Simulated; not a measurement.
Q: The mean radii <r> (bohr) of the occupied orbitals of an atom or ion are listed with their occupations. Calculated with a radial shooting solver on a logarithmic mesh with Libxc functionals: scalar-relativistic Kohn-Sham, BLYP, spin-polarised, spherical densities, finite nucleus; Fermi nuclear charge, rms radius of each element as measured or else 0.836 A^(1/3) + 0.57 fm.

orbital  occ.      <r>
1s up       1  0.01504
1s down     1  0.01504
2s up       1  0.06326
2s down     1  0.06326
2p up       3  0.05799
2p down     3  0.05799
3s up       1   0.1632
3s down     1   0.1632
3p up       3   0.1660
3p down     3   0.1660
3d up       5   0.1506
3d down     5   0.1506
4s up       1   0.3567
4s down     1   0.3567
4p up       3   0.3817
4p down     3   0.3817
4d up       5   0.3988
4d down     5   0.3987
4f up       7   0.4071
4f down     7   0.4071
5s up       1   0.7684
5s down     1   0.7684
5p up       3   0.8698
5p down     3   0.8693
5d up       5    1.070
5d down     5    1.065
6s up       1    1.765
6s down     1    1.759
6p up       2    2.139
7s up       1    3.882
7s down     1    3.935

Name the element and its charge. Open shells, if any, are filled with parallel spins first.

A: Z = 86, radon, charge +2: Rn2+ in [Hg] 6p2 7s2. The 1s radius gives Z: for a bare nucleus <r> = (2 gamma + 1)/(2Z) with gamma = sqrt(1 - (Z/c)^2), 0.01487 bohr for Z = 86, and screening makes it slightly larger (0.01504 here). The occupations add up to 84, and the charge is Z minus that.

Run time: the run behind this needed 0.42 s on one thread (processor not recorded).
